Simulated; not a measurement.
Results of a calculation; reference values are marked as such.
Np III, configuration [Rn] 5f5 (the NIST ground configuration). Code: a radial shooting solver on a logarithmic mesh with Libxc functionals. Model: Dirac Kohn-Sham, BLYP, spin-unpolarised, spherical densities, point nucleus; open shells are shared between the two j in proportion to 2j + 1; speed of light set to 411.108 atomic units (3 times the physical value, a model run). Some entries of the table are withheld. Estimate them.

orbital     occ.  eigenvalue (eV)  <1/r> (bohr^-1)  r(max) (bohr)
1s1/2          2        -104143.8            94.89        0.01052
2s1/2          2        -18235.75            22.64        0.05733
2p1/2          2        -17645.25            22.68        0.04407
2p3/2          4        -17314.83            22.09        0.04494
3s1/2          2        -4616.644            8.861         0.1555
3p1/2          2        -4328.959              (1)         0.1454
3p3/2          4        -4253.992              (2)         0.1472
3d3/2          4        -3724.034              (3)         0.1145
3d5/2          6        -3703.724              (4)         0.1150
4s1/2          2        -1176.034            4.000            (5)
4p1/2          2        -1043.071            3.921         0.3358
4p3/2          4        -1023.652            3.866         0.3391
4d3/2          4        -779.0774            3.714         0.3264
4d5/2          6        -774.2783            3.697         0.3275
4f5/2          6        -437.0042            3.461         0.2775
4f7/2          8        -435.6184            3.454         0.2779
5s1/2          2        -262.7583            1.853         0.6972
5p1/2          2        -211.0539            1.761         0.7181
5p3/2          4        -206.4086            1.739         0.7250
5d3/2          4        -117.5076            1.534         0.7790
5d5/2          6        -116.5625            1.528         0.7815
6s1/2          2              (6)           0.7782          1.506
6p1/2          2         -32.9871           0.6841          1.656
6p3/2          4         -32.2854           0.6746          1.676
5f5/2    2.14286         -18.4787            1.017         0.9775
5f7/2    2.85714         -18.3544            1.014         0.9795

Answer. 
(1) 3p1/2 <1/r> (bohr^-1): 8.822
(2) 3p3/2 <1/r> (bohr^-1): 8.666
(3) 3d3/2 <1/r> (bohr^-1): 8.614
(4) 3d5/2 <1/r> (bohr^-1): 8.567
(5) 4s1/2 r(max) (bohr): 0.3393
(6) 6s1/2 eigenvalue (eV): -47.0642

Run time: the calculation behind this took 0.28 s (wall time) on one thread (processor not recorded).
